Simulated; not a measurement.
Results of a calculation; reference values are marked as such.
Task: Numerical settings for the uranium ion U2+, [Rn] 5f4. Code: a radial shooting solver on a logarithmic mesh with Libxc functionals. Model: scalar-relativistic Kohn-Sham, SCAN, spin-polarised, spherical densities, finite nucleus; open shells are filled with parallel spins first (spin-orbit coupling, left out, can overturn this in heavy ions); meta-GGA in the generalised Kohn-Sham scheme; Fermi nuclear charge, rms radius 5.8571 fm. The defaults (mesh step 0.008 in ln r, mesh end at 40 bohr or more with all orbitals vanishing there, Anderson mixing 0.5 over 9 steps, residual threshold near 1e-9 with the energy settled to 1e-9 hartree or 1e-11 of itself, here a cap of 90 iterations) give E = -27965.059 hartree and 5f at -14.049 eV in 16 iterations. Run on one thread of a shared host, so times are rough (Arm Neoverse V2): 0.34 s of CPU time, 0.34 s wall, 16 iterations on 2299 mesh points. One setting is changed at a time: mesh step in ln r 0.003; mesh step in ln r 0.05; mesh step in ln r 0.03; residual threshold 0.1; residual threshold 0.001; mixing 1.5; linear mixing, mixing 0.2; linear mixing, mixing 0.05; mixing history 3; iteration cap 8. Which runs fail to converge, and which converge to a wrong energy?

Result: Not converged within the cap: mesh step in ln r 0.05; linear mixing, mixing 0.2; linear mixing, mixing 0.05; iteration cap 8. Settings that end as converged yet miss the energy by more than 1 mhartree: mesh step in ln r 0.03 (-0.0414 hartree).
